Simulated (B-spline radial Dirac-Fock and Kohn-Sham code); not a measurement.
## Atomic SCF run for Lr

ΔSCF core binding energies without Breit or QED terms, calculated with a radial atomic solver. Keys: rel is the Hamiltonian (dirac, or spin-free x2c and nr, where L3 and M5 stand for the whole 2p and 3d shells), method is hf or an exchange,correlation pair (spin-unpolarised, also for the hole states), nuc the nuclear model, radius_factor scales its radius, rmax is the box in bohr, h the logarithmic mesh step, order the B-spline order, points the quadrature points per cell, c_factor scales the speed of light, and damp, ndamp, maxit and tol steer the iteration. The run stops when the commutator error falls below 10·tol·max(1, Z/10), or the numerical noise floor, and the energy has settled to about 1e-8 Ha; the virial ratio is −V/T.

Input (task.json):

```json
{"items": [{"Z": 103, "q": 0, "cfg": [[1, 0, 2], [2, 0, 2], [2, 1, 6], [3, 0, 2], [3, 1, 6], [3, 2, 10], [4, 0, 2], [4, 1, 6], [4, 2, 10], [4, 3, 14], [5, 0, 2], [5, 1, 6], [5, 2, 10], [5, 3, 14], [6, 0, 2], [6, 1, 6], [7, 0, 2], [7, 1, 1]], "A": 266, "rrms": 5.9465, "do": "settings", "holes": ["K", "L3", "M5"],
  "settings": [{"rel": "dirac", "method": "hf", "nuc": "fermi", "radius_factor": 0.5, "rmax": 45.0, "h": 0.3, "order": 5, "points": 10, "c_factor": 10.0, "maxit": 60, "damp": 0.5, "ndamp": 3, "tol": 1e-08}]}]}
```

Command: `python xray2_run.py task.json out`

Ground-state iterations:

```
iter   energy (Ha)        error
   1   -33583.85222106  4.91e+00
   2   -33585.08306078  4.46e-01
   3   -33587.26303089  6.00e-02
   4   -33587.27290694  1.94e-02
   5   -33587.27444230  5.75e-03
   6   -33587.27460060  5.26e-04
   7   -33587.27461599  1.78e-04
   8   -33587.27461802  2.22e-05
   9   -33587.27461806  1.16e-05
  10   -33587.27461806  1.61e-06
  11   -33587.27461806  1.27e-07
```

The ground state converged in 11 iterations, with total energy -33587.27462 Ha, virial ratio 1.99825 and highest orbital energy -4.15 eV. ΔSCF binding energies: K (1s) 127869.1 eV, L3 (2p3/2) 22128.3 eV, M5 (3d5/2) 5045.7 eV.
